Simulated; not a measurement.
Molecule: Sc$_{2}$Cl$_{6}$, net charge 0, singlet state. 
Geometry from a B3LYP-D3(BJ)/def2-TZVP optimisation:
```xyz
8

Sc     1.7801    -0.0260    -0.0071
Sc    -1.7801     0.0260     0.0071
Cl     0.0252     1.7256    -0.0042
Cl     2.9781    -0.0387     1.9201
Cl     2.9627    -0.0479    -1.9437
Cl    -0.0252    -1.7256     0.0042
Cl    -2.9627     0.0479     1.9437
Cl    -2.9781     0.0387    -1.9201
```

Wanted: vertical triplet-singlet gap (E(triplet) - E(singlet); each state is the SCF solution reached for its spin), in kcal/mol. Correlated levels leave the core frozen unless marked. Open shells are spin-unrestricted. Spin-orbit coupling is left out. The frozen core is the preceding noble-gas configuration, with the filled d and f shells of earlier blocks. Non-relativistic. Basis-set limits of correlation are two-point, X^-3; Hartree-Fock from the larger set. The bracket is a focal-point correction in the basis named.

```tsv
level	program	vertical triplet-singlet gap (kcal/mol)
SVWN5/def2-TZVPD	unnamed code	90.6
B3LYP/def2-TZVPD	unnamed code	104.6
wB97X-V/def2-TZVPD	unnamed code	125.1
MP2/def2-SVPD	unnamed code	138.9
RI-MP2/CBS(def2-TZVPPD,def2-QZVPPD)	unnamed code	145.8
RI-MP2/CBS(def2-TZVPPD,def2-QZVPPD)+[CCSD(T)-MP2]/def2-SVPD	unnamed code	139.0
RI-MP2/CBS(def2-TZVPPD,def2-QZVPPD)+[CCSD(T)-MP2]/def2-TZVPPD	unnamed code	138.2
```
